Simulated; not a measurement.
The numbers below are computed, except where a source is named.
Cu20+, configuration [He] 2s2 2p5.

Code: a radial shooting solver on a logarithmic mesh with Libxc functionals. Model: Dirac Kohn-Sham, exchange-only PBE, spin-unpolarised, spherical densities, finite nucleus; open shells fill j = l - 1/2 first; Fermi nuclear charge, rms radius 3.8823 fm.

Energy parts (eV):
| part | energy |
|---|---|
| total | -37953.077 |
| kinetic | 38730.884 |
| electron-nucleus | -81766.782 |
| Hartree | 6219.090 |
| exchange | -1136.269 |

Orbitals (lengths in bohr, moments of r in powers of bohr; <r^-3> diverges for s and p1/2; r(90%) holds 90 % of the orbital's charge):
orbital  occ.  eigenvalue (eV)  r(90%)       <r^4>  <r^-3>     <r^2>  small-component weight
1s1/2       2        -9759.659  0.0930  0.00003409       -  0.003644                1.10e-02
2s1/2       2        -1883.784   0.351    0.006332       -   0.06108                2.20e-03
2p1/2       2        -1768.596   0.320    0.004353       -   0.04708                2.18e-03
2p3/2       3        -1746.468   0.324    0.004573   735.3   0.04842                2.15e-03

The highest occupied level is 2p3/2 at -1746.5 eV. For comparison, the ionisation energy in NIST's Atomic Spectra Database is 1800 eV (semi-empirical). In exact Kohn-Sham theory the highest level is minus the ionisation energy, but local and semilocal functionals leave it too shallow, through self-interaction and a potential that decays too fast; potentials with the right tail come closer. Summed over all electrons, <r^2> = 0.3689 bohr^2, which gives a Langevin (diamagnetic) susceptibility term of -0.292 x 10^-6 cm^3/mol.

Beside tabulated values, note that spin-unpolarised runs miss the spin-polarisation part of the exchange energy of open shells.

Timing: the calculation behind this needed 0.03 s on one thread (processor not recorded).
